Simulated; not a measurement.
Geometry optimisation, RKS PBE0/STO-3G.

input.yaml

```yaml
crystal:
  periodic: [false, false, false]
  atoms:
    - { symbol: O, position_ang: [-1.1374, -0.6625, 1.2712] }
    - { symbol: C, position_ang: [-0.8342, -0.507, -0.1188] }
    - { symbol: F, position_ang: [-1.9231, 0.136, -0.702] }
    - { symbol: Si, position_ang: [0.8331, 0.4244, -0.5568] }
    - { symbol: O, position_ang: [2.1182, -0.1928, 0.1906] }
    - { symbol: F, position_ang: [0.6284, 1.9552, -0.0661] }
    - { symbol: H, position_ang: [-1.9992, -0.1247, 1.3166] }
    - { symbol: H, position_ang: [-0.7567, -1.4978, -0.541] }
    - { symbol: H, position_ang: [1.0094, 0.4217, -1.9757] }
    - { symbol: H, position_ang: [2.1445, -0.0037, 1.1849] }
basis:
  gaussian: { orbitals: STO-3G }
hamiltonian:
  xc: pbe0
relax:
  f_tol: 0.02
  max_steps: 50
```

Command:

```bash
$ dft run input.yaml --threads 1 --pin off --max-ram 2048MiB --backend cpu --events-out ev --progress --plain --runs-dir out
```

Question: Where does it end, and by what steps?

Answer: The run converged. Limits of this set-up: minimal basis. After 14 steps the energy has fallen by 0.400 eV; H7 moved furthest, 0.78 Å.

| step | energy less start (eV) | largest force component (eV/Å) | accepted |
| --- | --- | --- | --- |
| 0 | 0.0000 | 2.885 | yes |
| 1 | -0.2377 | 1.678 | yes |
| 2 | -0.3144 | 0.347 | yes |
| 3 | -0.3076 | 0.885 | no |
| 4 | -0.3293 | 0.060 | yes |
| 5 | -0.3338 | 0.109 | yes |
| 6 | -0.3431 | 0.412 | yes |
| 7 | -0.3459 | 0.761 | yes |
| 8 | -0.3298 | 0.867 | no |
| 9 | -0.3792 | 0.261 | yes |
| 10 | -0.3900 | 0.261 | yes |
| 11 | -0.3954 | 0.097 | yes |
| 12 | -0.3979 | 0.330 | yes |
| 13 | -0.4000 | 0.029 | yes |
| 14 | -0.4001 | 0.017 | yes |

```xyz
10
Properties=species:S:1:pos:R:3
O -1.056 -0.710 1.227
C -0.848 -0.540 -0.213
F -2.012 -0.036 -0.815
Si 0.741 0.518 -0.579
O 2.040 -0.123 0.311
F 0.461 2.060 -0.098
H -1.332 0.232 1.511
H -0.668 -1.585 -0.577
H 1.129 0.492 -1.975
H 1.628 -0.359 1.210
```

Run time: 36 s on 1 thread of Arm Neoverse V2 (shared host), peak memory 0.14 GiB.
